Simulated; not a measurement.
The numbers below are computed, except where a source is named.
P IV, 12 electrons, occupied as [Ne] 3s2.

Code: a radial shooting solver on a logarithmic mesh with Libxc functionals. Model: scalar-relativistic Kohn-Sham, r2SCAN, spin-unpolarised, spherical densities, finite nucleus; meta-GGA in the generalised Kohn-Sham scheme; Fermi nuclear charge, rms radius 3.1889 fm.

Energy parts (hartree):
part                      energy
total                 -339.87020
kinetic                341.02236
electron-nucleus      -793.89640
Hartree                135.16405
exchange-correlation   -22.16022

Orbitals (lengths in bohr, moments of r in powers of bohr; r(max) is where P^2 peaks; r(90%) holds 90 % of the orbital's charge):
orbital  occ.  eigenvalue (hartree)   <1/r>   r(max)  r(90%)     <r>
1s          2             -78.50909   14.65  0.06766   0.185  0.1036
2s          2              -7.96930   2.841   0.4176   0.810  0.5162
2p          6              -6.08001   2.720   0.3540   0.804  0.4822
3s          2              -1.68387  0.8125    1.479    2.48   1.680

The highest occupied level is 3s at -45.820 eV. Summed over all electrons, <r^2> = 8.836 bohr^2, which gives a Langevin (diamagnetic) susceptibility term of -7 x 10^-6 cm^3/mol. The density falls to 0.001 e/bohr^3 at r = 3.08 bohr. For comparison, the ionisation energy in NIST's Atomic Spectra Database is 51.444 eV (measured). In exact Kohn-Sham theory the highest level is minus the ionisation energy, but local and semilocal functionals leave it too shallow, through self-interaction and a potential that decays too fast; potentials with the right tail come closer. The electron density at the nucleus is 2396 e/bohr^3 (large components only).

The calculation behind this took 0.08 s of wall time on one thread (processor not recorded).
